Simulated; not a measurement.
Computed with an electronic-structure code on PBE0-D4/def2-TZVP structures; ΔE is electronic, products minus reactants. CCSD(T)/CBS is the MP2 limit (def2-TZVPP, def2-QZVPP) plus CCSD(T) − MP2 in def2-TZVPP, frozen cores. This one scheme is used for every species. Functionals use def2-TZVPP. Each species was taken in one conformer, which may not be the lowest.

`C[SiH](Cl)Cl` + `F[SiH2]F` → `F[SiH](F)[SiH](Cl)Cl` + CH₄  (formal exchange of groups at the Si–C bond)

`C[SiH](Cl)Cl`:

Cartesian coordinates in Å:
```
C -0.862 -0.016 0.568
Si 0.664 0.140 -0.462
Cl 0.490 -1.020 -2.142
Cl 2.293 -0.490 0.609
H -0.772 0.599 1.467
H -1.734 0.317 0.000
H -1.015 -1.054 0.867
H 0.936 1.523 -0.907
```

`F[SiH2]F`:

Cartesian coordinates in Å:
```
F -0.771 -1.267 0.463
Si -0.021 0.050 0.000
F 1.440 -0.356 -0.465
H -0.739 0.617 -1.156
H 0.092 0.956 1.158
```

`F[SiH](F)[SiH](Cl)Cl`:

Z-matrix (Å, degrees):
```
Si
F 1 1.589
Si 1 2.346 2 109.1
F 1 1.589 2 107.4 3 118.1
H 1 1.479 2 108.5 3 -124.7
Cl 3 2.047 1 107.4 2 -62.4
Cl 3 2.047 1 107.4 2 179.5
H 3 1.479 1 115.7 2 58.5
```

CH₄:

```xyz
5

C     0.000    0.000    0.000
H     0.090   -0.802    0.732
H    -1.032    0.348   -0.032
H     0.288   -0.371   -0.983
H     0.653    0.825    0.283
```

**Question.** Is it downhill or uphill in electronic energy at CCSD(T)/CBS, and by how much? (An estimate is asked.)

**Answer.** The calculation gave: Uphill: ΔE = +28.0 kJ/mol.

**Question.** What do these levels give: r2SCAN0-D4, CAM-B3LYP-D4, BLYP, HF/def2-SVP, CCSD/def2-SVP, SCS-MP2/def2-QZVPP? (Best estimate.)

**Answer.** The program gave: r2SCAN0-D4 25.0, CAM-B3LYP-D4 24.4, BLYP 17.0, HF/def2-SVP 36.3, CCSD/def2-SVP 30.8, SCS-MP2/def2-QZVPP 34.6 kJ/mol.

**Question.** What do rigid-rotor, harmonic-oscillator terms from PBE0-D4/def2-TZVP frequencies (298.15 K, 1 bar) make of the CCSD(T)/CBS value? (Best estimate.)

**Answer.** Computed: ΔZPE = +1.2 kJ/mol, ΔH = +33.5 kJ/mol, ΔS = -6 J/(mol·K), ΔG = +35.2 kJ/mol. Modes under 50 cm⁻¹ make the entropy rough.

Largest T1 diagnostic among the species: 0.012.

From r2SCAN to r2SCAN0 (25 % exact exchange), in def2-TZVPP and without D4, ΔE moves by +4.1 kJ/mol. Leaving LDA and LC-ωPBE aside and taking each functional with its dispersion term where it has one, the values, not all of them listed here, spread over 22.0 kJ/mol, from revPBE-D4 to ωB97M-V. LDA lies +5.5 kJ/mol from PBE without D4.

Wall times of runs on species here (5 to 8 atoms): LC-wPBE/def2-TZVPP single point, 0.55 s on 4 threads; CCSD(T)/def2-SVP single point (4 runs), 0.2 to 3.4 s each on 2 to 4 threads; B3LYP-D4/def2-TZVPP single point (4 runs), 0.4 to 5.5 s each on 2 to 4 threads; B97M-V/def2-TZVPP single point (4 runs), 1 to 8.5 s each on 2 to 4 threads; PBE0-D4/def2-TZVP relaxation (4 runs), 0.85 to 21 s each on 2 to 4 threads; PBE0-D4/def2-TZVP vibrational analysis (4 runs), 1.7 s to 1.9 min each on 2 to 4 threads. They ran on Arm Neoverse V2 or Intel Xeon Platinum 8488C (where recorded). Some hosts were shared, so the times are rough. The program was a development build.
